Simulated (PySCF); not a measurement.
Trends in electronic spectra. Method: PySCF 2.14.0, density-fitted response routines, TDDFT CAM-B3LYP/def2-SVPD, vertical, gas phase, core orbitals frozen in the response. Geometries: PBE0-D3(BJ)/def2-SVP; one conformer of each isolated species. Triplets are in the Tamm–Dancoff approximation. Atoms past krypton carry core potentials; spin–orbit coupling is left out. Ions are computed without counter-ions or solvent.

Question: Rank by computed lowest singlet excitation energy, highest first.
A. `C=COC(=C)C(Cl)Cl`
B. `C=CC=C=O`
C. `Cc1pccc(C=O)c1[SiH3]`
D. `[CH3][In]([CH3])[CH3]`
E. `O=CC1=CC1`
F. `C(=O)CC#C`
G. `[O+]#[C-]->[Pd-]([Cl])([Cl])[Cl]`
H. `O=c1cc1F`

Answer: A (5.89 eV), H (5.17 eV), D (4.85 eV), F (4.32 eV), C (3.69 eV), E (3.54 eV), B (3.33 eV), G (2.87 eV).

```csv
SMILES,S1 (eV),gap (eV),f (S1),T1 (eV),LUMO (eV),S1 mainly
C=COC(=C)C(Cl)Cl,5.89,8.61,0.176,–,0.20,H→L (94%)
O=c1cc1F,5.17,9.21,0.001,4.67,0.08,H→L (93%)
[CH3][In]([CH3])[CH3],4.85,8.31,0.000,4.59,-0.06,H-1/H→L (99%)
C#CCC=O,4.32,9.19,0.000,3.72,0.05,H→L (79%)
Cc1pccc(C=O)c1[SiH3],3.69,6.86,0.000,2.75,-1.64,H-2→L (75%)
O=CC1=CC1,3.54,7.92,0.001,3.00,-1.21,H-1→L (95%)
C=CC=C=O,3.33,7.54,0.000,3.02,-0.07,H→L (93%)
[O+]#[C-]->[Pd-]([Cl])([Cl])[Cl],2.87,6.78,0.000,2.26,1.90,H-2→L (89%)
```

H and L stand for HOMO and LUMO; a dash means that no computed state gives the value. A slash joins orbitals within 0.01 eV of each other, whose weights are summed (≥ marks a lower bound).

Cost: 8 timed runs behind this (TDDFT CAM-B3LYP/def2-SVPD; inputs of 6 to 19 atoms) needed 23 s to 16 min of wall time each (median 41 s), on one thread of Intel Xeon Platinum 8488C (where recorded). Some hosts were shared with other jobs, which can slow a run.
